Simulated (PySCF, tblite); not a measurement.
Isomers of C5H5ClF4, one GFN2-xTB conformer each. Single-point energies are computed at PBE0/pcSseg-1 (PySCF, gas phase, no added dispersion term), electronic only.

| SMILES | GFN2-xTB relative energy (kcal/mol) |
| --- | --- |
| FC/C=C/[C@H](Cl)C(F)(F)F | 6.2 |
| F/C(=C/CCl)CC(F)(F)F | 0.0 |

Conformers: `[F:1][CH2:2]/[CH:3]=[CH:4]/[C@H:5]([Cl:6])[C:7]([F:8])([F:9])[F:10]` with F1–C2–C3–C4 0°, C3–C4–C5–Cl6 -113°; `[F:1]/[C:2](=[CH:3]/[CH2:4][Cl:5])[CH2:6][C:7]([F:8])([F:9])[F:10]` with C2–C3–C4–Cl5 67°, F1–C2–C6–C7 -90°.

What does PBE0/pcSseg-1 give for the same structures?

```
                  SMILES  PBE0/pcSseg-1 E (Eh)  PBE0/pcSseg-1 (kcal/mol)  GFN2-xTB (kcal/mol)  point group
    F/C(=C/CCl)CC(F)(F)F           -1052.27994                       0.0                  0.0           C1
FC/C=C/[C@H](Cl)C(F)(F)F           -1052.27132                       5.4                  6.2           C1
```

Both levels put the same isomer lowest. 

Which frontier levels, dipoles and rotational constants go with these structures?

```
                  SMILES  HOMO (eV, PBE0/pcSseg-1)  LUMO (eV)  dipole (D)       A, B, C (MHz)
    F/C(=C/CCl)CC(F)(F)F                     -7.87      -1.02        1.14  1569, 706.8, 578.2
FC/C=C/[C@H](Cl)C(F)(F)F                     -8.22      -0.98        3.79  1619, 631.9, 531.5
```

What happens when harmonic zero-point energies from GFN2-xTB frequencies are added?

| SMILES | ZPE (kcal/mol) | electronic (kcal/mol) | with ZPE (kcal/mol) |
| --- | --- | --- | --- |
| F/C(=C/CCl)CC(F)(F)F | 58.6 | 0.0 | 0.0 |
| FC/C=C/[C@H](Cl)C(F)(F)F | 58.1 | 5.4 | 4.9 |

The zero-point energies span 0.5 kcal/mol. The order is unchanged.

Wall time of the runs with 15 atoms in the input: PBE0/pcSseg-1 NMR shielding in PySCF (2 runs), 36 to 52 s each. They ran on one thread of Arm Neoverse N1 or Arm Neoverse V1. The hosts were shared, so the times are rough.
